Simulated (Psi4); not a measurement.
Intended: C3H11Si3, doublet, geometry from GFN2-xTB, HF/STO-3G (Psi4).

The Psi4 input:
```
memory 2 GB

molecule mol {
0 2
C     1.51380197    0.81809202    0.50539771
Si    1.63754306   -0.92661904   -0.13014090
C    -0.04128886   -1.75001797    0.21374552
Si   -1.56054583   -0.84447112   -0.48872294
C    -1,26109377    1.02671936   -0.65496501
Si   -0.07402361    1.78201665    0.62271278
H     2.42327905    1.30358455    0.82984475
H     2.72881351   -1.65115256    0.54335961
H     1.90634651   -0.94257836   -1.57982010
H    -0.02920890   -2.77013691   -0.16692046
H    -0.16041559   -1.83641026    1.29372713
H    -1.89053458   -1.39651614   -1.81382299
H    -2.71149695   -1.07856137    0.39995844
H    -2.21868474    1.54335451   -0.61239872
H    -0.85904916    1.22467750   -1.64859725
H     0.16152622    3.20948361    0.34474771
H    -0.66072177    1.67252382    1.97096759
}

set {
  basis sto-3g
  reference uhf
}

energy('scf')
print_variables()
```

Output, abridged:

```
Traceback (most recent call last):
  File "psi4", line 375, in <module>
  File "<string>", line 15, in <module>
  File "site-packages/psi4/driver/molutil.py", line 285, in geometry
  File "site-packages/qcelemental/molparse/from_string.py", line 263, in from_string
  File "site-packages/qcelemental/molparse/from_string.py", line 237, in from_string
  File "site-packages/qcelemental/molparse/from_string.py", line 218, in parse_as_psi4_ish

qcelemental.exceptions.MoleculeFormatError: Unprocessable Molecule remnants under [psi4, xyz, xyz+, psi4+]:
C    -1,26109377    1.02671936   -0.65496501

Printing out the relevant lines from the Psithon --> Python processed input file:
    from psi4.driver.wrapper_database import database, db, DB_RGT, DB_RXN
    from psi4.driver.wrapper_autofrag import auto_fragments
    psi4_io = core.IOManager.shared_object()
    core.set_memory_bytes(2000000000)

--> mol = geometry("""
    0 2
    C     1.51380197    0.81809202    0.50539771
    Si    1.63754306   -0.92661904   -0.13014090
    C    -0.04128886   -1.75001797    0.21374552
    Si   -1.56054583   -0.84447112   -0.48872294

!------------------------------------------------------------------!
!                                                                  !
!  Unprocessable Molecule remnants under [psi4, xyz, xyz+, psi4+]: !
! C    -1,26109377    1.02671936   -0.65496501                     !
!                                                                  !
!------------------------------------------------------------------!
```

Problem. Why isn't this the intended calculation, and what should change?

Solution. A coordinate of atom 5 has a decimal comma. The program stops before any SCF cycle: `qcelemental.exceptions.MoleculeFormatError: Unprocessable Molecule remnants under [psi4, xyz, xyz+, psi4+]:`. Mend: use a decimal point.
```diff
 0 2
-C     1.51380197    0.81809202    0.50539771
-Si    1.63754306   -0.92661904   -0.13014090
-C    -0.04128886   -1.75001797    0.21374552
-Si   -1.56054583   -0.84447112   -0.48872294
-C    -1,26109377    1.02671936   -0.65496501
-Si   -0.07402361    1.78201665    0.62271278
-H     2.42327905    1.30358455    0.82984475
-H     2.72881351   -1.65115256    0.54335961
-H     1.90634651   -0.94257836   -1.57982010
-H    -0.02920890   -2.77013691   -0.16692046
-H    -0.16041559   -1.83641026    1.29372713
-H    -1.89053458   -1.39651614   -1.81382299
-H    -2.71149695   -1.07856137    0.39995844
-H    -2.21868474    1.54335451   -0.61239872
-H    -0.85904916    1.22467750   -1.64859725
-H     0.16152622    3.20948361    0.34474771
-H    -0.66072177    1.67252382    1.97096759
+C     1.513802    0.818092    0.505398
+Si    1.637543   -0.926619   -0.130141
+C    -0.041289   -1.750018    0.213746
+Si   -1.560546   -0.844471   -0.488723
+C    -1.261094    1.026719   -0.654965
+Si   -0.074024    1.782017    0.622713
+H     2.423279    1.303585    0.829845
+H     2.728814   -1.651153    0.543360
+H     1.906347   -0.942578   -1.579820
+H    -0.029209   -2.770137   -0.166920
+H    -0.160416   -1.836410    1.293727
+H    -1.890535   -1.396516   -1.813823
+H    -2.711497   -1.078561    0.399958
+H    -2.218685    1.543355   -0.612399
+H    -0.859049    1.224678   -1.648597
+H     0.161526    3.209484    0.344748
+H    -0.660722    1.672524    1.970968
 }
```
The mended run converges to -975.48300 Eh.
